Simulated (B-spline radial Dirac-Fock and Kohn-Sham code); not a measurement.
## Form factor and incoherent scattering function of Db¹⁰³⁺

System: the Db¹⁰³⁺ ion, configuration 1s2 (predicted ground configuration).

Input file task.json (cfg lists n, l and occupation; rrms is the nuclear radius in fm):

```json
{"items": [{
  "Z": 105,
  "q": 103,
  "cfg": [[1, 0, 2]],
  "A": 268,
  "rrms": 5.9599,
  "do": ["scatter"],
  "s": [0.0, 0.09, 0.1, 0.12, 0.14, 0.17, 0.2, 0.23, 0.27, 0.31, 0.36, 0.43, 0.5, 0.58, 0.68, 0.8, 0.93, 1.09, 1.27, 1.49, 1.74, 2.03, 2.38],
  "pz": [0, 0.1, 0.2, 0.3, 0.4, 0.5, 0.6, 0.8, 1.0, 1.2, 1.4, 1.6, 1.8, 2.0, 2.5, 3.0, 4.0, 5.0, 7.0, 10.0, 15.0, 20.0, 30.0, 40.0, 60.0, 100.0],
  "hv_scatter": [1000, 5000, 8047.8, 10000, 50000, 100000, 500000, 1000000]
}]}
```

Command: `python xray_run.py task.json out`

The computed values come from a B-spline atomic structure program: configuration-average Dirac-Fock orbitals. f₀ is the Fourier transform of the spherical electron density, S the Waller-Hartree incoherent function, and s = sin θ/λ.

```
s (Å⁻¹)     f₀      S
      0  2.000  0.000
   0.09  2.000  0.000
    0.1  2.000  0.000
   0.12  2.000  0.000
   0.14  2.000  0.000
   0.17  2.000  0.000
    0.2  2.000  0.000
   0.23  2.000  0.000
   0.27  2.000  0.000
   0.31  2.000  0.000
   0.36  2.000  0.001
   0.43  2.000  0.001
    0.5  1.999  0.001
   0.58  1.999  0.002
   0.68  1.999  0.002
    0.8  1.998  0.003
   0.93  1.998  0.004
   1.09  1.997  0.006
   1.27  1.996  0.008
   1.49  1.994  0.011
   1.74  1.992  0.015
   2.03  1.989  0.021
   2.38  1.986  0.029
```

f₀ starts at the number of electrons, 2. The sum of ⟨r²⟩ over the electrons is 0.0003474 bohr².
